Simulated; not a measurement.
`COC(F)(F)[SiH3]`. Charge 0, multiplicity 1.

```csv
atom,x (Å),y (Å),z (Å)
C1,-2.0322,-0.0741,0.1218
O2,-0.7307,-0.1406,-0.4641
C3,0.3101,0.0968,0.3590
F4,0.1945,1.3343,0.9429
F5,0.2992,-0.7758,1.4192
Si6,1.9680,-0.0398,-0.6114
H7,-2.2255,0.9218,0.5229
H8,-2.1405,-0.8210,0.9095
H9,-2.7285,-0.2871,-0.6859
H10,3.0679,0.2317,0.3433
H11,1.9491,0.9665,-1.6981
H12,2.0686,-1.4125,-1.1590
```

Q: List the harmonic frequencies (cm⁻¹, unscaled) at PBE0-D4/def2-TZVP. (Estimate.)

A: Computed: 80, 121, 157, 163, 214, 313, 406, 515, 517, 631, 635, 769, 894, 934, 935, 1012, 1025, 1111, 1171, 1226, 1263, 1469, 1487, 1503, 2250, 2265, 2266, 3067, 3147, 3177.

Q: Is this a minimum?

A: Yes, all 30 modes are real.

Q: Give the ideal-gas thermochemistry at 298.15 K and 1 bar (rigid rotor, harmonic oscillator; point group Cs, symmetry number 1).

A: Zero-point energy 207.7 kJ/mol; H(298) − E = 230.9 kJ/mol; entropy 363.4 J/(mol·K), of which translation 167.7, rotation 114.5, vibration 81.2; G(298) − E = 122.6 kJ/mol. Modes under 100 cm⁻¹ are hindered rotations or soft bends, so the harmonic entropy is rough.

Q: And at 400, 500, 600, 800 and 1000 K?

A: 
```csv
T (K),H − E (kJ/mol),S (J/mol/K),G − E (kJ/mol)
400,244.5,402.4,83.6
500,260.2,437.2,41.5
600,277.7,469.1,-3.8
800,316.9,525.4,-103.4
1000,360.4,573.8,-213.4
```

Wall times of runs on this molecule (12 atoms): PBE0-D4/def2-TZVP relaxation, 21 s; PBE0-D4/def2-TZVP vibrational analysis, 2.6 min. They ran on 4 threads of Intel Xeon Platinum 8488C. The hosts were shared, so the times are rough. The program was a development build.
